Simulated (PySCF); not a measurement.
Al2(mu-Br)2(H)4 (Al2Br2H4), SMILES [AlH2][Br].[AlH2][Br] (of the two monomers; the molecule is their bridged dimer), neutral, multiplicity 1. Atoms are numbered in the order given.

```xyz
8

Al     1.7086     0.0000     0.0128
Al    -1.7086     0.0000     0.0128
Br     0.0000     1.7878    -0.0059
H      2.4175     0.0000    -1.3962
H      2.3856     0.0000     1.4374
Br     0.0000    -1.7878    -0.0059
H     -2.4175     0.0000    -1.3962
H     -2.3856     0.0000     1.4374
```

The structure is a stationary point at PBE0-D3(BJ)/def2-SVP. The isomer is the one that the SMILES or the coordinates give; other isomers of the formula were not compared.

These are ωB97X/def2-TZVP (PySCF) values and carry that method's errors.

ESP charges are fitted to the potential on shells at 1.4 to 2.0 van der Waals radii. Atomic charges (e):

| atom | Löwdin | ESP fit | Mulliken | IAO |
|---|---|---|---|---|
| Al1 | -0.27 | 0.59 | 0.43 | 0.62 |
| Al2 | -0.27 | 0.59 | 0.43 | 0.62 |
| Br3 | 0.50 | -0.15 | -0.20 | -0.20 |
| H4 | -0.11 | -0.22 | -0.11 | -0.21 |
| H5 | -0.11 | -0.22 | -0.11 | -0.21 |
| Br6 | 0.50 | -0.15 | -0.20 | -0.20 |
| H7 | -0.11 | -0.22 | -0.11 | -0.21 |
| H8 | -0.11 | -0.22 | -0.11 | -0.21 |
